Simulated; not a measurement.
The nobelium ion No4+, configuration [Xe] 4f14 5d10 5f12.25 6s1.75 6p6 (fractional occupations, a model configuration).

All-electron calculation, scalar-relativistic Kohn-Sham, B86b exchange with PBE correlation, spin-polarised, spherical densities, point nucleus; open shells are filled with parallel spins first (spin-orbit coupling, left out, can overturn this in heavy ions). Program: a radial shooting solver on a logarithmic mesh with Libxc functionals.

Energy parts (eV):
total: -995682.61
kinetic: 1239383.43
electron-nucleus: -2579524.95
Hartree: 360039.46
exchange-correlation: -15580.55

Orbitals (lengths in bohr, moments of r in powers of bohr):
orbital,occ.,eigenvalue (eV),<r>
1s up,1,-150536.3,0.01157
1s down,1,-150536.3,0.01157
2s up,1,-29367.27,0.04856
2s down,1,-29367.24,0.04856
2p up,3,-23304.63,0.04692
2p down,3,-23304.60,0.04692
3s up,1,-7683.313,0.1258
3s down,1,-7683.009,0.1258
3p up,3,-6041.487,0.1329
3p down,3,-6041.159,0.1329
3d up,5,-4857.796,0.1216
3d down,5,-4857.533,0.1216
4s up,1,-2104.070,0.2697
4s down,1,-2103.865,0.2698
4p up,3,-1571.228,0.2959
4p down,3,-1571.057,0.2959
4d up,5,-1120.054,0.3056
4d down,5,-1119.861,0.3056
4f up,7,-669.8015,0.2945
4f down,7,-669.5026,0.2945
5s up,1,-524.7953,0.5446
5s down,1,-523.9258,0.5443
5p up,3,-353.2123,0.6207
5p down,3,-352.1169,0.6203
5d up,5,-197.0481,0.7134
5d down,5,-195.7902,0.7130
5f up,7,-54.3411,0.9738
5f down,5.25,-53.0787,0.9780
6s up,1,-111.3081,1.175
6s down,0.75,-110.1525,1.178
6p up,3,-69.9138,1.460
6p down,3,-69.0985,1.467

The highest occupied level is 5f down at -53.079 eV. The density falls to 0.001 e/bohr^3 at r = 3.10 bohr. Summed over all electrons, <r^2> = 43.62 bohr^2, which gives a Langevin (diamagnetic) susceptibility term of -34.6 x 10^-6 cm^3/mol. Spin moment in Bohr magnetons: 2.

The calculation behind this took 0.42 s of wall time on one thread (processor not recorded).
